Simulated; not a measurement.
Family: metal phthalocyanines. Isolated molecules, 0 K electronic values unless said otherwise. Each species was relaxed from one start; no search for lower structures was made at this level. Multiplicities of some members were assumed. In the def2 sets, heavy atoms carry core potentials.

These are PBE-D3(BJ)/def2-SVP values and carry that method's errors.

```csv
species,charge on the central atom (Mulliken) (e),vertical ionisation energy (Delta-SCF) (eV),HOMO–LUMO gap (eV),HOMO (eV),mean distance from the central atom to its bonded neighbours (Å)
"Co, multiplicity 2",0.65,–,–,–,1.927
"Cr, multiplicity 5",0.69,–,–,–,1.983
"chloroaluminium, multiplicity 1 (chloroaluminium phthalocyanine)",0.84,6.47,?,?,2.031
"F16, Zn (hexadecafluoro Zn phthalocyanine)",0.70,?,1.31,-5.40,2.010
```

Task: Fill in the missing entries.

Result: 
- chloroaluminium, multiplicity 1 (chloroaluminium phthalocyanine), HOMO–LUMO gap (eV): 1.39
- chloroaluminium, multiplicity 1 (chloroaluminium phthalocyanine), HOMO (eV): -5.04
- F16, Zn (hexadecafluoro Zn phthalocyanine), vertical ionisation energy (Delta-SCF) (eV): 6.79
